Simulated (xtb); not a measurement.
Input for xtb:
```
$ xtb mol.xyz --gfn 2 --chrg 1 --opt vtight --json

# file mol.xyz
3

Br    -1.76648764    -0.04298226     0.01502116
B      0.00317721    -0.04629174    -0.02221125
Br     1.73712893     0.02859078     0.00591249
```

Q: Give the HOMO-LUMO gap at the level GFN2-xTB (xtb 6.7.1).

A: 4.51 eV

Q: Estimate the total energy at the end of the optimisation that GFN2-xTB returns for this input.

A: -8.932337 Ha
